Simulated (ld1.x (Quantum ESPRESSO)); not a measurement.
# What one change does to a pseudopotential (Fr, TM)

```json
{"Element": "Fr (Z = 87)", "Generator": "ld1.x (Quantum ESPRESSO) 7.5", "Type": "norm-conserving Troullier–Martins (Kleinman–Bylander form)", "Functional": "PBE", "Relativity": "scalar-relativistic", "Frozen core": "[Xe] 4f14 5d10 6s2", "Valence charge": "7", "Reference configuration": "6p6 6d0 7s0 7p0 (charge +1)", "Partial waves": "7s (bound, empty): rc 4.20 bohr; 6p (bound): rc 2.40 bohr; 6d (bound, empty): rc 4.20 bohr", "Local potential": "all-electron potential smoothed inside 4.05 bohr (lloc = -2)", "Core correction": "Bessel-smoothed model core inside 1.45 bohr"}
```

Change: local potential all-electron potential smoothed inside 2.94 bohr (lloc = -2).

Cutoffs: the cutoffs (Ry, on a coarse ladder) from which the occupation-weighted sum of valence levels, in a spherical-Bessel basis at the reference potential, stays within 10 and 1 mRy of its value at 400 Ry; they do not see the model core or the augmentation charge, which bear on the density cutoff. Errors are all-electron minus pseudo energies relative to the spin-unpolarised reference configuration.

Problem. How do hardness, ghosts and transferability respond?

Solution. The potential gets neither clearly harder nor softer (18 Ry and 35 Ry → 18 Ry and 35 Ry); a bound ghost appears in s, which as a rule spoils a file; the number of tests that count goes from 6 to 5; of the 5 tests that both files solve, the error grows in 3 and shrinks in 2 by more than 15 % and 0.3 meV (median size 2.9 → 6.6 meV). In the separable form a ghost depends on how the local part lies against the semilocal potential of the channel, so the choice of the local part can create or remove one.

```csv
quantity,base,changed
"cutoff, loose",18 Ry,18 Ry
"cutoff, tight",35 Ry,35 Ry
bound ghosts,none,s
"tests counted (converged, no solver errors)",6 of 6,5 of 6
"error for 6p6 6d0 7s1 7p0, meV [ΔE -4.04 eV]",+2.9,-21
"error for 6p6 6d0 7s0.5 7p0, meV [ΔE -2.50 eV]",+0.5,-2.6
"error for 6p6 6d0 7s0 7p1, meV [ΔE -2.43 eV]",-40,+6.6
"error for 6p6 6d1 7s0 7p0, meV [ΔE -2.11 eV]",-3.1,-2.0
"error for 6p6 6d0.5 7s0.5 7p0, meV [ΔE -3.07 eV]",0.0,-8.1
s: phases at 4.55 bohr within 0.05 rad from the reference energy up to (Ry; the scan ends near 5),0.1,1.1
p: phases at 4.55 bohr within 0.05 rad from the reference energy up to (Ry; the scan ends near 5),-0.3,-0.1
d: phases at 4.55 bohr within 0.05 rad from the reference energy up to (Ry; the scan ends near 5),0.8,0.8
```

Changed file: Tests not counted: 6p5 6d0 7s1 7p0 (solver errors, printed error -2.4 eV). A true bound ghost makes a file unfit for plane-wave use even where its test errors are small: the radial tests pick states by their node count and pass the ghost by. Where a test does run into it, the solver fails or the error is huge.

Of two timed runs behind this, the shorter needed 2 s of wall time and the longer 2.1 s, on one thread (processor not recorded).
